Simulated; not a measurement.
Consider the substitution at a C–S bond: `CC[Si]SC` + `[SH][Mg][SH]` → `C[S][Mg][SH]` + `CC[Si]S`.

Isolated molecules relaxed with PBE0-D4/def2-TZVP; ΔE leaves out vibrations. CCSD(T)/CBS is the MP2 limit (def2-TZVPP, def2-QZVPP) plus CCSD(T) − MP2 in def2-TZVPP, frozen cores. This one scheme is used for every species. DFT in def2-TZVPP. For Mg outer-core shells are correlated without core-valence functions, which leaves a few kJ/mol of doubt a bond. One conformer a species, not always the lowest.

```csv
level,ΔE (kcal/mol)
r2SCAN-D4,5.1
PBE0-D4,4.6
PBE0,3.7
SCS-MP2/def2-TZVPP,4.3
CCSD/def2-TZVPP,4.0
CCSD(T)/def2-TZVPP,4.5
HF/def2-QZVPP,2.3
SCS-MP2/def2-QZVPP,4.2
```

Question: What does CCSD(T)/CBS give? (An estimate is asked.)

Answer: the program gave: +4.5 kcal/mol. The listed levels differ from it by 0.6, 0.1, -0.8, -0.2, -0.5, 0.0, -2.2, -0.3 kcal/mol.

Largest T1 diagnostic among the species: 0.014.

The D4 term adds +1.6 kcal/mol with B3LYP and +0.9 kcal/mol with PBE0; it sums over pairs of atoms, weighted by their polarisabilities, and B3LYP, whose exchange is more repulsive, gets the larger term. In def2-TZVPP, CCSD(T) changes the Hartree–Fock value by +2.3 kcal/mol (the triples alone add +0.5 kcal/mol) and MP2 changes it by +2.8 kcal/mol.

B3LYP here is the variant with VWN-RPA as its local correlation; programs differ in this.

CCSD(T)/CBS has its own doubt, a few kJ/mol and more with outer-core shells, so smaller differences from it don't rank the levels.

Wall times of runs on species here (5 to 13 atoms): PBE0-D4/def2-TZVPP single point (4 runs), 1.1 to 6 s each; PBE0-D4/def2-TZVP vibrational analysis (3 runs), 21 s to 6.8 min each. They ran on 2 to 4 threads of various AMD EPYC and Arm Neoverse processors (where recorded). Some hosts were shared, and the program was a development build.
